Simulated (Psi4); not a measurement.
HCl3HfO, charge +2, singlet, at a GFN2-xTB geometry of the parent state (such geometries of metal compounds can be far from the true shape) (a state made from the parent by changing its charge) (core potentials on Hf).

Here is a job for Psi4.
```
memory 2 GB

molecule {
2 1
  Hf   -0.14925711    0.14034048    0.03130687
  Cl    1.67998636    1.13370639   -0.80467477
  Cl    0.56239264   -0.67929444    1.99434686
  Cl   -0.64878279   -1.60501277   -1.29865558
  O    -1.72626897    1.07595861    0.00766214
  H    -2.53447159    0.84803059   -0.46267216
}

set basis def2-svp

energy('scf')
print_variables()
```

Q: Give the number of basis functions at the level HF/def2-SVP (Psi4 1.11).

A: 105

Q: Predict the total energy from HF/def2-SVP.

A: -1500.0830 Eh

Q: What is the computed nuclear repulsion energy (HF/def2-SVP)?

A: 377.4404 Eh
